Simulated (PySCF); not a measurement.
# A series of derivatives of trichloro(2-chloroethyl)silane

Parent skeleton `[Cl:1][CH2:2][CH2:3][Si:4]([Cl:5])([Cl:6])[Cl:7]`; one hydrogen on atom 3 is replaced by X. Hydrogens on one atom are averaged.

Level of theory: PBE0/pcSseg-1 with gauge-including orbitals, structure optimised with GFN2-xTB, in PySCF 2.14 (no solvent, non-relativistic Hamiltonian, averaged over atoms made equivalent by symmetry, fast rotation or ring inversion, single conformer).

Referencing at the same level of theory: ³⁵Cl (949.78 ppm) against HCl; ¹³C (186.93 ppm), ²⁹Si (349.16 ppm), ¹H (31.72 ppm) vs TMS.

Parent (X = H): Cl1 129.3, C2 45.4, C3 37.2, Si4 24.6, Cl5/Cl6/Cl7 128.2, H(C2) 3.60, H(C3) 1.70 ppm. Effects are Δδ = δ(X) − δ(H), positive for deshielding.

(1) Order these by the shift of C3, most shielded first.
A. X = CHCl2
B. X = CH2OCH3
C. X = OCH3
D. X = F
E. X = allyl
F. X = CH3

(2) Order these by the shift of H(C2), most shielded first.
A. X = CH3
B. X = COCH3
C. X = CHCl2
D. X = CH2OCH3

(3) Order these by the shift of Cl1, most shielded first.
A. X = CH2OCH3
B. X = CHCl2
C. X = CH3
D. X = OSiH3
E. X = OCH3
F. X = COCH3

Answers

(1) F (+4.2 ppm), E (+9.8 ppm), B (+12.7 ppm), A (+19.2 ppm), C (+46.8 ppm), D (+62.4 ppm).

(2) A (+0.00 ppm), D (+0.19 ppm), B (+0.31 ppm), C (+0.70 ppm).

(3) E (-75.6 ppm), D (-73.4 ppm), B (-49.6 ppm), C (-38.8 ppm), A (-33.2 ppm), F (-11.8 ppm).

Run times: 9 timed runs behind this (PBE0/pcSseg-1 NMR shielding; inputs of 11 to 18 atoms) took 48 s to 2 min of wall time each (median 82 s), on one thread of Arm Neoverse N1 or Arm Neoverse V1. The hosts were shared with other jobs, which can slow a run.
